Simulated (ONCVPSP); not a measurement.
# Transferability test, ONCV potential for tungsten

```
Element                 : W
Generator               : ONCVPSP 4.0.1
Type                    : optimised norm-conserving Vanderbilt (ONCV)
Functional              : PBE
Relativity              : scalar-relativistic
Frozen core             : [Kr] 4d10 4f14
Valence charge          : 14
Reference configuration : 5s2 5p6 5d4 6s1.75 6p0.25
Partial waves           : 5s+6s: rc 1.65 bohr, ncon 4, nbas 9, qcut 9.2 1/bohr, 2 projectors; 5p+6p: rc 1.65 bohr, ncon 3, nbas 7, qcut 8.2 1/bohr, 3 projectors, debl 2.9 Ha; 5d: rc 2.15 bohr, ncon 4, nbas 9, qcut 6.9 1/bohr, 2 projectors, debl 2.9 Ha
Local potential         : polynomial inside 1.40 bohr (lpopt 5, dvloc0 0 Ha)
Core correction         : none
```

Energies are relative to the spin-unpolarised reference configuration 5s2 5p6 5d4 6s1.75 6p0.25; without spin polarisation the order of configurations can differ from experiment.

```csv
valence configuration,charge,ΔE all-electron (eV),error AE − PS (meV)
5s2 5p6 5d4 6s2 6p0,0,-1.096,+0.3
5s2 5p6 5d4 6s1 6p0,+1,7.788,-1.9
5s2 5p6 5d4 6s0 6p0,+2,23.468,+0.9
5s2 5p6 5d4 6s0 6p2,0,8.164,+0.5
```

Run time: the ONCVPSP run behind this needed 6.6 s of wall time on one thread (processor not recorded).
